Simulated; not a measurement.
# Energy profile

The step: CH₄O₂Si ([CH3][Si]([O])[OH]) + HF → CH₄O₂Si ([CH2][Si]([OH])[OH]) + HF; bonds formed: F2–H4, O5–H9; bonds broken: F2–H9, C3–H4 (atoms numbered as in the saddle structure below).

```
10
angstrom
Si -0.0783 0.2769 0.6702
F -0.8643 -0.9128 -1.8175
C 1.1041 0.1478 -0.6109
H 0.1802 -0.5865 -1.3461
O -1.6164 0.1883 0.2770
O 0.1955 0.2317 2.2529
H 2.0946 -0.2106 -0.3466
H 1.1368 1.0262 -1.2570
H -1.6017 -0.2246 -0.6589
H -0.5505 0.0636 2.8368
```

Electronic energies by CCSD(T) at an estimated basis limit (MP2 extrapolated from triple and quadruple zeta, plus CCSD(T) − MP2 in triple zeta), on PBE0-D4/def2-TZVP structures; CH₅FO₂Si, singlet; no counterpoise correction. Computed with an electronic-structure code (basis: def2-TZVPP and def2-QZVPP); correlated methods freeze the cores. Extrapolation: Hartree–Fock as exp(−7.88 √X), correlation as X^−2.97.

Task: Give the profile in kcal/mol, counted from the separated reactants. (An estimate is asked for; the value comes from the calculation.)

Result: The calculation gives:
```json
{"point": "separated: CH₄O₂Si (linked as [CH3][Si]([O])[OH]; Si1, C3, H4, O5, O6, H7, H8, H10; singlet) + HF (F2, H9; singlet)", "kcal/mol": "0.00"}
{"point": "start structure", "kcal/mol": "-13.55"}
{"point": "saddle", "kcal/mol": "20.43"}
{"point": "end structure", "kcal/mol": "12.50"}
{"point": "separated: CH₄O₂Si (linked as [CH2][Si]([OH])[OH]; Si1, C3, O5, O6, H7, H8, H9, H10; singlet) + HF (F2, H4; singlet)", "kcal/mol": "21.80"}
```

T1 diagnostic: at most 0.016.

For scale, one of the runs: CCSD(T)/def2-TZVPP, 236 basis functions, launched by `dft run in.yaml --threads 4 --pin off --events-out ev --progress --plain --max-ram 9574MiB`. Time: 2.8 min of wall clock on 4 CPU threads of an Arm Neoverse V1; the host was shared. Peak host memory: 4.6 GiB.
